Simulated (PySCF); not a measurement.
## At: excitation energy

At [Xe] 4f14 5d10 6s2 6p5 (2P) → At [Xe] 4f14 5d10 6s1 6p5 7s1 (4P), as a difference of total energies. Calculation: PySCF 2.14, in aug-cc-pVTZ-DK3 (9s8p6d3f, 84 functions); the spin-free X2C one-electron Hamiltonian (Gaussian nucleus). Correlated levels: valence: [Xe] 4f14 5d10 frozen. The calculations carry no spin-orbit coupling.

```json
{"method": "UHF", "excitation energy (eV)": "19.996"}
{"method": "LDA", "excitation energy (eV)": "19.652"}
{"method": "PBE", "excitation energy (eV)": "19.392"}
{"method": "PBE0", "excitation energy (eV)": "19.764"}
{"method": "r2SCAN", "excitation energy (eV)": "19.773"}
{"method": "M06", "excitation energy (eV)": "19.317"}
{"method": "r2SCAN0", "excitation energy (eV)": "19.998"}
{"method": "MP2 (valence)", "excitation energy (eV)": "20.071"}
{"method": "SCS-MP2 (valence)", "excitation energy (eV)": "20.191"}
```

Q: How much does correlation contribute at MP2 (valence)?

A: 20.071 − (19.996) = 0.075 eV, measured against UHF.

A first-order spin-orbit estimate (lowest level to lowest level, LS coupling) adds -0.147 eV.

The upper state lies above the first ionisation limit, where it may autoionise and the basis confines it. A Rydberg-like electron needs more diffuse functions than a valence basis has.

The promoted electron is Rydberg-like, and one or two diffuse shells describe it only roughly, which tends to raise the upper state.
